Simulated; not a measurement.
Results of a calculation; reference values are marked as such.
Correlation energies from several functionals, in hartree. Species: Be2+ [He]; Rg [Rn] 5f14 6d10 7s1; Xe [Xe]; Yb55+ [Ne] 3s2 3p3. Code: a radial shooting solver on a logarithmic mesh with Libxc functionals. Model: non-relativistic Kohn-Sham, PBE, spin-polarised, spherical densities, point nucleus. Every spin shell is full or empty, so the densities are truly spherical. Functionals are evaluated on that one density, not self-consistently.

functional       Be2+       Rg       Xe     Yb55+
PW92         -0.15007  -12.087  -5.1784   -1.9126
PZ           -0.14934  -12.103  -5.1791   -1.9077
Wigner       -0.10421  -6.0209  -2.8816  -0.75890
Chachiyo     -0.14683  -11.967  -5.1111   -1.8897
PBE         -0.045569  -7.3495  -2.9169  -0.66044
PBEsol      -0.058148  -8.1628  -3.2957  -0.79378
LYP         -0.049242  -6.1981  -2.7456  -0.77058
PW91        -0.053036  -7.8488  -3.1476  -0.81632
AM05         -0.13076  -11.469  -4.8290   -1.7426
OP (B88)    -0.065754  -6.1180  -2.6664  -0.73760
revTPSS     -0.049116  -7.3933  -2.9544  -0.67506
r2SCAN      -0.041501  -7.4001  -2.9247  -0.69461
B95         -0.055712  -9.1889  -3.5543   -1.0951
Tao-Mo      -0.031628  -7.2214  -2.8186  -0.61858

Timing: 4 timed runs behind this took 0.11 to 0.54 s of wall time each, on one thread (processor not recorded).
